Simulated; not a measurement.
Reaction (ligand exchange at a B–C bond): `BC(F)F` + `CC(C)N` → `BNC(C)C` + `FCF`

Isolated molecules relaxed with PBE0-D4/def2-TZVP; ΔE leaves out vibrations. CCSD(T)/CBS is the MP2 limit (def2-TZVPP, def2-QZVPP) plus CCSD(T) − MP2 in def2-TZVPP, frozen cores. This one scheme is used for every species. DFT in def2-TZVPP. One conformer a species, not always the lowest.

CCSD(T)/CBS gives -179.1 kJ/mol.

(1) Another level gave -181.3 kJ/mol. Which?
A. HF/def2-TZVPP
B. BHLYP/def2-TZVPP
C. B2PLYP/def2-TZVPP
D. MP2/def2-TZVPP

Largest T1 diagnostic among the species: 0.011.

## Answers

(1) C. B2PLYP -181.3, BHLYP -176.9, HF/def2-TZVPP -169.3, MP2/def2-TZVPP -186.5 kJ/mol.

At CCSD(T), def2-SVP lies −17.0 kJ/mol from the extrapolated value and def2-TZVPP −2.8 kJ/mol. Leaving LDA and LC-ωPBE aside and taking each functional with its dispersion term where it has one, the values, not all of them listed here, spread over 7.4 kJ/mol, from PBE-D4 to ωB97X-V. LDA lies −11.1 kJ/mol from PBE without D4. In def2-TZVPP, CCSD(T) changes the Hartree–Fock value by −12.7 kJ/mol (the triples alone add −3.1 kJ/mol) and MP2 changes it by −17.2 kJ/mol.

CCSD(T)/CBS has its own doubt, a few kJ/mol and more with outer-core shells, so smaller differences from it don't rank the levels.

Wall-clock times of runs on species here (5 to 15 atoms): LC-wPBE/def2-TZVPP single point (3 runs), 2 to 2.5 s each; PBE0-D4/def2-TZVP vibrational analysis (4 runs), 7 s to 2.9 min each. They ran on 2 to 4 threads of Arm Neoverse V1 or Arm Neoverse V2 (where recorded). Some hosts were shared, so the times are rough. The program was a development build.
